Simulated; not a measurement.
Results of a calculation; reference values are marked as such.
Ionisation ladder of berkelium, from Bk66+ to Bk87+. Each ion is in the ground configuration listed by NIST, and IE = E(next ion) - E(this ion). Level of theory: non-relativistic Kohn-Sham, LDA (Slater exchange, Perdew-Wang correlation), spin-unpolarised, spherical densities, point nucleus; relativity is left out, which matters for an element this heavy (a radial shooting solver on a logarithmic mesh with Libxc functionals).

| species | configuration | E (hartree) | IE, Delta-SCF (eV) | -e(HOMO) (eV) | HOMO | IE, NIST (eV) | kind | error (eV) |
|---|---|---|---|---|---|---|---|---|
| Bk66+ | [Ar] 3d10 4s2 4p1 | -25252.3016 | 4500.8 | 4461.8 | 4p | 5040 | theory | -539.2 |
| Bk67+ | [Ar] 3d10 4s2 | -25086.8991 | 4700.4 | 4662.7 | 4s | 5270 | theory | -569.6 |
| Bk68+ | [Ar] 3d10 4s1 | -24914.1620 | 4774.0 | 4737.8 | 4s | 5360 | theory | -586.0 |
| Bk69+ | [Ar] 3d10 | -24738.7199 | 8524.0 | 8433.8 | 3d | 8500 | theory | +24.0 |
| Bk70+ | [Ar] 3d9 | -24425.4677 | 8705.3 | 8614.4 | 3d | 8670 | theory | +35.3 |
| Bk71+ | [Ar] 3d8 | -24105.5529 | 8888.0 | 8796.4 | 3d | 8850 | theory | +38.0 |
| Bk72+ | [Ar] 3d7 | -23778.9252 | 9072.0 | 8979.8 | 3d | 9050 | theory | +22.0 |
| Bk73+ | [Ar] 3d6 | -23445.5353 | 9257.3 | 9164.4 | 3d | 9240 | theory | +17.3 |
| Bk74+ | [Ar] 3d5 | -23105.3348 | 9443.9 | 9350.4 | 3d | 9420 | theory | +23.9 |
| Bk75+ | [Ar] 3d4 | -22758.2761 | 9631.8 | 9537.7 | 3d | 9880 | theory | -248.2 |
| Bk76+ | [Ar] 3d3 | -22404.3130 | 9820.9 | 9726.2 | 3d | 10070 | theory | -249.1 |
| Bk77+ | [Ar] 3d2 | -22043.4007 | 10011.2 | 9915.9 | 3d | 10280 | theory | -268.8 |
| Bk78+ | [Ar] 3d1 | -21675.4961 | 10202.6 | 10106.7 | 3d | 10480 | theory | -277.4 |
| Bk79+ | [Ar] | -21300.5584 | 10709.6 | 10627.5 | 3p | 11020 | theory | -310.4 |
| Bk80+ | [Ne] 3s2 3p5 | -20906.9874 | 10874.0 | 10791.8 | 3p | 11190 | theory | -316.0 |
| Bk81+ | [Ne] 3s2 3p4 | -20507.3747 | 11038.7 | 10956.3 | 3p | 11380 | theory | -341.3 |
| Bk82+ | [Ne] 3s2 3p3 | -20101.7087 | 11203.6 | 11121.2 | 3p | 11550 | theory | -346.4 |
| Bk83+ | [Ne] 3s2 3p2 | -19689.9841 | 11368.4 | 11286.0 | 3p | 13090 | theory | -1721.6 |
| Bk84+ | [Ne] 3s2 3p1 | -19272.2048 | 11532.6 | 11450.6 | 3p | 13300 | theory | -1767.4 |
| Bk85+ | [Ne] 3s2 | -18848.3911 | 11864.8 | 11789.7 | 3s | 13720 | theory | -1855.2 |
| Bk86+ | [Ne] 3s1 | -18412.3672 | 12009.3 | 11939.1 | 3s | 13910 | theory | -1900.7 |
| Bk87+ | [Ne] | -17971.0324 | 27800 | 27582 | 2p | 28380 | theory | -580.2 |

Reference values: NIST Atomic Spectra Database (exp. = measured, semi-emp. = semi-empirical, theory = theoretical value adopted there). The ionisation energy per charge of the ion left behind rises most, in proportion, at Bk87+ ([Ne]), from 138.04 to 315.91 eV. Relativity is left out here, which matters for elements this heavy. Spin polarisation and multiplet splitting are left out, so open shells lie too high by an amount that depends on their filling.

Beside tabulated values, note that spin-unpolarised runs miss the spin-polarisation part of the exchange energy of open shells.

Run times: 23 timed runs behind this took 0.04 to 0.07 s of wall time each (median 0.06 s), on one thread (processor not recorded).
